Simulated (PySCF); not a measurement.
Ge(OH)3(NH2) (GeH₅NO₃), SMILES [NH2][Ge]([OH])([OH])[OH]. Atoms are numbered in the order given.

```xyz
10

N      1.5226    -0.6590    -0.7314
Ge     0.0094     0.0010    -0.0081
O      0.1136     1.5860     0.7646
O     -1.1097     0.0870    -1.3671
O     -0.5683    -1.0196     1.3156
H      1.6514    -0.4289    -1.7129
H      2.3810    -0.4933    -0.2147
H     -0.1383     1.5346     1.6949
H     -1.8349     0.7002    -1.2014
H     -0.5021    -1.9590     1.1079
```
Charge 0, spin multiplicity 1.

Geometry optimised at ωB97X-D3(BJ)/def2-SVP. This is a generated structure with no PubChem entry under its InChIKey; it may be hypothetical. The values are those of a single conformer.

Level of theory: PySCF with PBE/def2-TZVP.

ESP charges are fitted to the potential on shells at 1.4 to 2.0 van der Waals radii. Atomic charges (e):

```csv
atom,IAO,ESP fit,meta-Löwdin
N1,-0.82,-1.00,-0.70
Ge2,?,1.08,1.35
O3,-0.76,-0.73,-0.73
O4,-0.75,-0.66,-0.72
O5,-0.76,-0.75,-0.73
H6,?,0.40,0.25
H7,?,0.38,0.24
H8,?,0.44,0.35
H9,?,0.39,0.35
H10,?,0.44,0.35
```

What belongs in the gaps? (Estimate from the structure and the level; the computed values follow.)


- Ge2, IAO: 1.44
- H6, IAO: 0.28
- H7, IAO: 0.27
- H8, IAO: 0.37
- H9, IAO: 0.37
- H10, IAO: 0.37
